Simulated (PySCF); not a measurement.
CH₂O₂, charge +1, doublet, at a GFN2-xTB geometry (a state made from the parent by changing its charge; the spin is typed, not shown lowest).

Input for PySCF:
```python
from pyscf import gto, scf, mp

mol = gto.M(
    atom='''
O     0.83970895   -0.72395374   -0.05717738
C    -0.24805229   -0.11529710    0.00227108
O    -0.72831307    0.95930046    0.06431060
H     1.70034825   -0.23589880   -0.06114765
H    -1.10320156   -0.95509234   -0.00954464
''',
    basis='sto-3g',
    charge=1,
    spin=1,
    verbose=4,
)

mf = scf.UHF(mol)
mf.kernel()

pt = mp.MP2(mf)
pt.kernel()
print('E(MP2) = %.10f' % pt.e_tot)
```

Question: What SCF-reference Mulliken (on the basis functions themselves) charges in atom order does MP2/STO-3G in PySCF give?

Answer: O1 -0.17, C2 0.44, O3 0.10, H4 0.37, H5 0.26

Question: What is the computed SCF-reference <S^2> (MP2/STO-3G)?

Answer: 0.774

These values belong to the state on which the SCF converged, which isn't shown to be the lowest.
